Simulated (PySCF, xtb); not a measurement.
C3H9NSi, SMILES C/N=C/[SiH2]C.

xtb with GFN2-xTB at its own geometry gives an orbital gap of 3.12 eV and a dipole moment of 0.62 D.

Geometry optimised at r2SCAN-D4/def2-SVP. The structure was generated by enumeration; whether it is a known compound was not checked. Other conformers were not sampled.

Problem. What does PBE/def2-TZVP in PySCF give? (An estimate is asked for; the answer gives what the named calculation found.)

Solution. gap 3.90 eV (levels -5.68 and -1.78 eV), dipole 0.76 D.
